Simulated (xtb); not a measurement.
CHAlFNO₂, SMILES [N](=C=O)[Al]([F])[OH]. All values are semi-empirical tight-binding results from xtb (GFN2-xTB unless named), good for trends rather than for accurate numbers. Geometry optimised at GFN2-xTB. The structure was generated by enumeration; whether it is a known compound was not checked. The values are those of a single conformer.

Optimised geometry:

```xyz
7

Al    -0.0167     0.9266     0.0000
F     -1.5524     1.5068     0.0000
N      0.1745    -0.8413     0.0000
C      0.0861    -2.0308     0.0000
O      0.0429    -3.1831     0.0000
O      1.2499     1.9483     0.0000
H      2.1073     2.3455     0.0000
```
Charge 0, spin multiplicity 1.

For metal compounds this method's bond lengths and energies can be far off.

**Question.** Estimate the properties. (Estimate from the structure and the level; the computed values follow.)

**Answer.** 
```json
{
 "point_group_as_xtb_finds_it": "Cs",
 "orbital_gap": "4.56 eV",
 "zero_point_energy": "17.7 kcal/mol",
 "G − E(el) at 298.15 K (modified RRHO)": "-2.8 kcal/mol"
}
```

**Question.** Give the atomic charges and the Wiberg bond orders between heavy atoms. (The exact figures need the calculation; the answer reports its results.)

**Answer.** charges (e) Al1 0.48, F2 -0.23, N3 -0.24, C4 0.34, O5 -0.26, O6 -0.43, H7 0.34. Bond orders Al1–F2 1.25, Al1–N3 1.07, N3–C4 1.96, N3–O5 0.35, C4–O5 1.92, Al1–O6 1.42.
